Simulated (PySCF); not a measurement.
Numbering as in the mapped SMILES `[CH2:1]=[CH:2][C@@H:3]1[C:4](=[CH2:5])[C@@H:6]1[O:7][SiH2:8][F:9]`; H(Xn) means a hydrogen on atom n. Ha(C1), Ha(C5) are cis to C3; Ha(Si8) is pro-R; Hb(Si8) is pro-S; Hb(C1), Hb(C5) are trans to C3.

Computed data (PySCF 2.14.0 with density-fitted response routines): shielding tensors at PBE0/pcSseg-1 (GIAO), geometry: GFN2-xTB. A single conformation, no relativistic terms, gas phase.

Referencing at the same level of theory: 13C vs TMS.

Do the 13C shifts follow the atomic charges (in e)? Tabulate both.

## Answers


```tsv
atoms	hybridisation	δ (ppm)	σ para (ppm)	Hirshfeld	IAO	Mulliken	ESP-fitted
C4	sp2	145.6	-226	-0.02	-0.03	-0.22	+0.10
C2	sp2	142.9	-212	-0.04	-0.13	-0.16	+0.08
C1	sp2	125.5	-192	-0.10	-0.32	-0.13	-0.55
C5	sp2	116.7	-186	-0.09	-0.31	-0.10	-0.53
C6	sp3	57.1	-112	+0.04	+0.07	+0.25	+0.04
C3	sp3	34.6	-100	-0.05	-0.17	-0.22	-0.21
```

Correlation coefficients of δ with charge over these carbons: Hirshfeld -0.33, IAO -0.24, Mulliken -0.38, ESP-fitted +0.02; with the paramagnetic shielding -0.99. Among the 4 sp2 carbons alone: Hirshfeld +0.92, IAO +0.94, Mulliken -0.90, ESP-fitted +0.96. With so few points, grouped by hybridisation, these coefficients are fragile. Charge is one influence among several: hybridisation and low-lying excitations act through the paramagnetic term.

Shifts are as computed. Against solution values, carbons near 30 ppm lie about +3 ppm off and those near 130 ppm about +5 ppm. Of 1211 compounds with measured shifts, 218 miss one by over three times the rms of a fit or turn the order of signals round; such compounds aren't used in these exercises.

Cost: the PBE0/pcSseg-1 NMR shielding run behind this (18 atoms in its input) took 81 s (wall time) on one thread of Arm Neoverse N1, with a peak memory of 0.93 GiB. The host was shared, so the time is rough.
